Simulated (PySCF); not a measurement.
[PySCF: structure optimised with GFN2-xTB; σ from GIAO-PBE0/pcSseg-1; one averaged value for each set of equivalent atoms; a single conformation; no solvent model; no relativistic terms]

References, each an isolated molecule treated in the same way: TMS for 1H (σref 31.72) and 13C (σref 186.93). Acid and N–H amide carbonyl carbons lie up to 10 ppm further downfield in solution (hydrogen bonding). Shifts are as computed. Against solution values, carbons near 30 ppm lie about +3 ppm off and those near 130 ppm about +5 ppm. Of 1309 compounds with measured shifts, 239 miss one by over three times the rms of a fit or turn the order of signals round; such compounds aren't used in these exercises. OH and NH positions are gas-phase values without hydrogen bonding to other molecules.

Q: Order these molecules by the shift of their most shielded carbon-bound hydrogen, lowest δ first.
A. CO[SiH](C#CC(=O)O)OC
B. N[Si]1(N)CC[C@@H]1F
C. C=C[C@@H]1O[SiH2]O[C@H](C=O)O1

A: B (1.22 ppm, hydrogen on an sp3 CH2 bonded to Si), A (3.89 ppm, hydrogen on a methyl carbon bonded to O), C (5.37 ppm, hydrogen on an sp3 carbon bearing two oxygens).

Q: Order these molecules by the shift of their most deshielded carbon-bound hydrogen, lowest δ first.
A. CC([SiH3])([SiH3])CF
B. C=C[C@@H]1O[SiH2]O[C@H](C=O)O1
C. CO[SiH](C#CC(=O)O)OC
D. N[Si]1(N)CC[C@@H]1F

A: C (3.89 ppm, hydrogen on a methyl carbon bonded to O), A (4.72 ppm, hydrogen on an sp3 CH2 bonded to F), D (5.39 ppm, hydrogen on an sp3 CH bonded to F and Si), B (10.01 ppm, hydrogen on an aldehyde carbonyl carbon).

Q: How many 13C and 1H signals does each give (equivalence by symmetry and fast rotation, but not about amide C–N or C=N bonds)? `C=C[C@@H]1O[SiH2]O[C@H](C=O)O1`, `N[Si]1(N)CC[C@@H]1F`, `CC([SiH3])([SiH3])CF`, `CO[SiH](C#CC(=O)O)OC`

A: C=C[C@@H]1O[SiH2]O[C@H](C=O)O1: 5 C, 8 H; N[Si]1(N)CC[C@@H]1F: 3 C, 7 H; CC([SiH3])([SiH3])CF: 3 C, 3 H; CO[SiH](C#CC(=O)O)OC: 4 C, 3 H.

Timing: 4 timed runs behind this (PBE0/pcSseg-1 NMR shielding; inputs of 16 to 18 atoms) took 45 to 84 s of wall time each, on one thread of various Arm Neoverse and Intel Xeon processors. The hosts were shared with other jobs, which can slow a run.
